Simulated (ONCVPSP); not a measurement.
**Which change was made? (Np, ONCV)**

```
Element                 : Np (Z = 93)
Generator               : ONCVPSP 4.0.1
Type                    : optimised norm-conserving Vanderbilt (ONCV)
Functional              : LDA (Perdew-Zunger)
Relativity              : non-relativistic
Frozen core             : [Xe] 4f14 5d10
Valence charge          : 15
Reference configuration : 5f4 6s2 6p6 6d1 (charge +2)
Partial waves           : 6s: rc 2.40 bohr, ncon 4, nbas 7, qcut 5.4 1/bohr, 2 projectors, debl 3.2 Ha; 6p: rc 3.10 bohr, ncon 4, nbas 7, qcut 4.1 1/bohr, 2 projectors, debl 2.8 Ha; 6d: rc 3.85 bohr, ncon 4, nbas 9, qcut 4.2 1/bohr, 2 projectors, debl 1.8 Ha; 5f: rc 1.85 bohr, ncon 5, nbas 9, qcut 9.1 1/bohr, 2 projectors, debl 3.3 Ha
Local potential         : polynomial inside 1.70 bohr (lpopt 5, dvloc0 2 Ha)
Core correction         : Teter function, fcfact 2.25, rcfact 1.4
```

In the s channel the program set the typed energies aside and used -1.811, 0.050 Ha. In the p channel the program set the typed energies aside and used -1.290, 0.050 Ha.

Cutoffs, loose and tight: the cutoffs (Ha) at which the residual kinetic energy of the hardest occupied pseudo-wave falls to 1 and 0.1 mHa per electron. They do not see the model core or the augmentation charge, which bear on the density cutoff. Test errors are all-electron minus pseudo excitation energies from the reference, over the configurations 5f4 6s2 6p6 6d1 7s2; 5f4 6s2 6p6 6d1 7s1; 5f4 6s2 6p6 6d0; 5f3 6s2 6p6 6d2 7s2; variants that change the core or the reference have their own tests. The largest error is taken over the tests solved by every variant that gives reliable tests at all, those not shown here included: 5f4 6s2 6p6 6d0; 5f4 6s2 6p6 6d1 7s1; 5f4 6s2 6p6 6d1 7s2.

The base gives: outcome: generated, projector energies reset by the program; cutoff, loose: 36 Ha; cutoff, tight: 40 Ha; bound ghosts: none; GHOST(+) flags above zero: s; largest test error (meV): +4.2.

Q: After one change the result is: outcome: generated, projector energies reset by the program; cutoff, loose: 25 Ha; cutoff, tight: 29 Ha; bound ghosts: none; GHOST(+) flags above zero: s; largest test error (meV): +4.9. Which change was it?
A. f: rc 2
B. f: rc 1.28; local potential polynomial inside 1.28 bohr (lpopt 5, dvloc0 2 Ha)
C. f: rc 2.7

A: C. The others give: f: rc 2 → outcome: generated, projector energies reset by the program; cutoff, loose: 34 Ha; cutoff, tight: 38 Ha; bound ghosts: none; GHOST(+) flags above zero: s; largest test error (meV): +4.4 | f: rc 1.28; local potential polynomial inside 1.28 bohr (lpopt 5, dvloc0 2 Ha) → outcome: generated, projector energies reset by the program; cutoff, loose: 172 Ha; cutoff, tight: 203 Ha; bound ghosts: s, p; GHOST(+) flags above zero: none; largest test error (meV): +4.8.

Run times: 4 timed runs behind this took 5.6 to 5.9 s of wall time each, on one thread (processor not recorded).
